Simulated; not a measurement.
Ligand exchange: BCl2F + C3H7FMg → BClF2 + C3H7ClMg

Species: BCl2F (dichlorofluoroborane) `FB(Cl)Cl`, singlet; C3H7FMg `C[CH](C)[Mg][F]`, singlet; BClF2 (chlorodifluoroborane) `FB(F)Cl`, singlet; C3H7ClMg `C[CH](C)[Mg][Cl]`, singlet. The partners trade Cl for F: B–Cl and Mg–F bonds give way to B–F and Mg–Cl.

Shapes, held fixed at every level: PBE0-D4/def2-TZVP. Programs: an electronic-structure code. The zero-point and thermal change to 298 K, harmonic and unscaled (PBE0-D4/def2-TZVP), is +2.4 kJ/mol.

```csv
level,kind,ΔH(298 K) (kJ/mol),less CCSD(T)/def2-TZVPP,core time (sum over the molecules)
SPW92/def2-TZVPP,LDA,-77.4,+7.7,16 s
r2SCAN-D4/def2-TZVPP,meta-GGA,-84.0,+1.1,48 s
r2SCAN0-D4/def2-TZVPP,global hybrid,-90.6,-5.5,53 s
MP2/def2-TZVPP,perturbation theory,-78.8,+6.3,–
CCSD(T)/def2-SVP,coupled cluster or CI,-82.7,+2.4,71 s
CCSD/def2-SVP,coupled cluster or CI,-84.7,+0.4,–
CCSD(T)/def2-TZVPP,coupled cluster or CI,-85.1,0.0,35 min
```

The highest level, CCSD(T)/def2-TZVPP, gives ΔH(298 K) = -85.1 kJ/mol; the levels span -90.6 to -77.4. The column of differences is taken from that level and isn't an error. No measured value is set beside it here. Outer-core shells of Mg are correlated, in sets that cover them unevenly. Core time is wall time times threads, on shared x86 and Arm servers, and rough.

Timing: 24 timed runs behind this (inputs of 4 to 12 atoms) needed 0.45 s to 4.7 min of wall time each (median 4.4 s), on 2 to 4 threads of Arm Neoverse V1 or Arm Neoverse V2 (where recorded). Some hosts were shared, and the program was a development build.
